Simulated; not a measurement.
The numbers below are computed, except where a source is named.
Cr3+, 21 electrons, occupied as [Ar] 3d2 4d1 (not the ground configuration).

Level of theory: Dirac Kohn-Sham, LDA (Slater exchange, VWN5 correlation), spin-unpolarised, spherical densities, point nucleus; open shells are shared between the two j in proportion to 2j + 1 (a radial shooting solver on a logarithmic mesh with Libxc functionals).

Energy parts (Ry):
| part | energy |
|---|---|
| total | -2090.91577 |
| kinetic | 2114.69771 |
| electron-nucleus | -4921.40995 |
| Hartree | 805.70356 |
| exchange-correlation | -89.90708 |

Orbitals (lengths in bohr, moments of r in powers of bohr; r(max) is where P^2 peaks):
| orbital | occ. | eigenvalue (Ry) | r(max) | <r^2> | small-component weight |
|---|---|---|---|---|---|
| 1s1/2 | 2 | -434.9287 | 0.04168 | 0.005452 | 7.39e-03 |
| 2s1/2 | 2 | -52.83944 | 0.2441 | 0.1020 | 1.32e-03 |
| 2p1/2 | 2 | -45.52157 | 0.1962 | 0.08225 | 1.31e-03 |
| 2p3/2 | 4 | -44.88834 | 0.1985 | 0.08394 | 1.29e-03 |
| 3s1/2 | 2 | -9.05317 | 0.7689 | 0.8869 | 2.98e-04 |
| 3p1/2 | 2 | -6.98351 | 0.7788 | 0.9796 | 2.66e-04 |
| 3p3/2 | 4 | -6.90076 | 0.7853 | 0.9956 | 2.63e-04 |
| 3d3/2 | 0.8 | -3.62497 | 0.7617 | 1.307 | 1.87e-04 |
| 3d5/2 | 1.2 | -3.61574 | 0.7636 | 1.313 | 1.87e-04 |
| 4s1/2 | 0 | -2.46970 | 2.091 | 6.019 | 6.40e-05 |
| 4p1/2 | 0 | -1.97705 | 2.342 | 7.619 | 5.27e-05 |
| 4p3/2 | 0 | -1.96503 | 2.357 | 7.707 | 5.22e-05 |
| 4d3/2 | 0.4 | -1.27769 | 3.071 | 12.79 | 3.52e-05 |
| 4d5/2 | 0.6 | -1.27642 | 3.075 | 12.82 | 3.52e-05 |
| 4f5/2 | 0 | -0.81695 | 3.800 | 20.44 | 1.54e-05 |
| 4f7/2 | 0 | -0.81692 | 3.801 | 20.44 | 1.54e-05 |
| 5d3/2 | 0 | -0.65582 | 6.396 | 45.41 | 1.77e-05 |
| 5d5/2 | 0 | -0.65527 | 6.401 | 45.48 | 1.77e-05 |

The highest occupied level is 4d5/2 at -17.367 eV. The configuration is held as typed, so some empty levels lie below it. Summed over all electrons, <r^2> = 23.86 bohr^2, which gives a Langevin (diamagnetic) susceptibility term of -18.9 x 10^-6 cm^3/mol.

Time and hardware: the calculation behind this needed 0.12 s (wall time) on one thread (processor not recorded).
